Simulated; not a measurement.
The first iterations of a band of CH4F2Si + ClH (10 atoms, charge 0, multiplicity 1).

Theory: RKS PBE0-D4/def2-SVP.

```
movable images  : 7
climbing image  : yes
spring          : 5.0 eV/Å²
optimiser       : quadratic models (default)
start path      : through a guess of the saddle point
force threshold : 0.05 eV/Å
iteration limit : 60
end points      : relaxed
```

First end point:

```xyz
10
Properties=species:S:1:pos:R:3
Si -0.822 -0.212 -0.593
C 0.771 -0.977 -0.079
F -1.236 -0.703 -2.075
F -0.610 1.405 -0.719
H -1.982 -0.433 0.301
H 0.099 2.217 0.921
Cl 0.464 2.099 2.156
H 0.665 -2.066 0.046
H 1.549 -0.788 -0.835
H 1.102 -0.543 0.877
```

Last end point:

```xyz
10
Properties=species:S:1:pos:R:3
Si -1.781 0.582 -0.382
C 1.723 -0.603 0.306
F -1.658 -1.009 -0.213
F -0.719 1.035 -1.496
H -3.141 0.929 -0.823
H 1.658 0.000 1.223
Cl -1.311 1.473 1.381
H 0.935 -1.367 0.317
H 1.585 0.047 -0.568
H 2.707 -1.088 0.254
```

| iteration | highest image above the first end (eV) | largest band force component (eV/Å) |
| --- | --- | --- |
| 1 | 3.084 | 11.124 |
| 2 | 1.879 | 5.022 |
| 3 | 1.560 | 2.126 |
| 4 | 1.456 | 0.873 |

Q: Does the band converge within its limit, and where does its top end?

A: The run converged. It ended after 14 iterations with the highest image 1.768 eV above the first end. Neighbouring images differ by up to 1.3 eV, so the band resolves the path poorly. A vibrational analysis at the climbing image gives one clearly imaginary mode, 669i cm⁻¹: a first-order saddle point. The orbitals stay closed-shell, which can raise the energy where a bond breaks towards radicals; this wasn't checked here.

The run took 4.6 min on 2 threads of Intel(R) Xeon(R) Platinum 8259CL CPU @ 2.50GHz (Skylake/Cascade Lake), on a shared host, peak memory 0.26 GiB.
